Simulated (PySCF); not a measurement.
One of the candidates below gave these computed data.

All candidates are C4H7NO2.

| technique | computed result |
| --- | --- |
| UV, strongest line | among the 8 lowest singlet transitions: S7 at 8.09 eV (153 nm, f = 0.157) [TDDFT CAM-B3LYP/def2-SVPD] |
| UV, first state | lowest singlet excitation: 5.18 eV (240 nm, f = 0.002) [TDDFT CAM-B3LYP/def2-SVPD] |
| Dipole | 2.64 D [CAM-B3LYP/def2-SVPD] |
| Triplet | lowest triplet excitation (Tamm–Dancoff): 4.36 eV [TDA CAM-B3LYP/def2-SVPD] |
| Rotational structure | rotational constants A, B, C: 5.328, 1.709, 1.660 GHz [GFN2-xTB] |
| Polarisability | 62.4 au [CAM-B3LYP/def2-SVPD] |

The electronic properties come from PySCF, for the isolated species, density fitting. Levels stand in brackets. One conformer (not necessarily the lowest) at the GFN2-xTB geometry, without solvent, vibrations or thermal averaging.

**Question.** Which candidate is it?
A. `COC(C#N)OC`
B. `C=NCOC(C)=O`
C. `[H]/N=C\CCC(=O)O`

**Answer.** B. It is `C=NCOC(C)=O`. Numbering: `[CH2:1]=[N:2][CH2:3][O:4][C:5]([CH3:6])=[O:7]`. Its formula, C4H7NO2, gives 2 degrees of unsaturation: 0 rings and 2 π bonds in the structure found. The optimised geometry has point group C1 and is an asymmetric top.

The others, at the same levels:
- `COC(C#N)OC` fails: its computed lowest singlet excitation is 7.58 eV (164 nm, f = 0.005) (against 5.18 eV), lowest triplet excitation (Tamm–Dancoff) is 6.40 eV (against 4.36 eV) and strongest line among the 8 lowest singlet transitions is S8 at 8.44 eV (147 nm, f = 0.021) (against S7 at 8.09 eV).
- `[H]/N=C\CCC(=O)O` fails: its computed strongest line among the 8 lowest singlet transitions is S6 at 7.80 eV (159 nm, f = 0.047) (against S7 at 8.09 eV), rotational constant A is 4.474 GHz (against 5.328 GHz) and smallest rotational constant is 1.573 GHz (against 1.660 GHz).

Each candidate is one conformer, not necessarily the lowest. Dipoles, sizes and rotational constants follow the conformer. The torsions of the flexible species, by atom-mapped SMILES:
- `[CH2:1]=[N:2][CH2:3][O:4][C:5]([CH3:6])=[O:7]`: C1–N2–C3–O4 5°, N2–C3–O4–C5 -94°, C3–O4–C5–C6 178°
- `[CH3:1][O:2][CH:3]([C:4]#[N:5])[O:6][CH3:7]`: C1–O2–C3–C4 -173°, O2–C3–O6–C7 -174°
- `[H]/[N:1]=[CH:2]\[CH2:3][CH2:4][C:5](=[O:6])[OH:7]`: N1–C2–C3–C4 -117°, C2–C3–C4–C5 70°, C3–C4–C5–O6 36°, H–O7–C5–C4 -179°

Time and hardware: 3 timed runs behind this (TDDFT CAM-B3LYP/def2-SVPD; inputs of 14 atoms) took 29 to 85 s of wall time each, on one thread of various AMD EPYC, Arm Neoverse and Intel Xeon processors. The hosts were shared with other jobs.
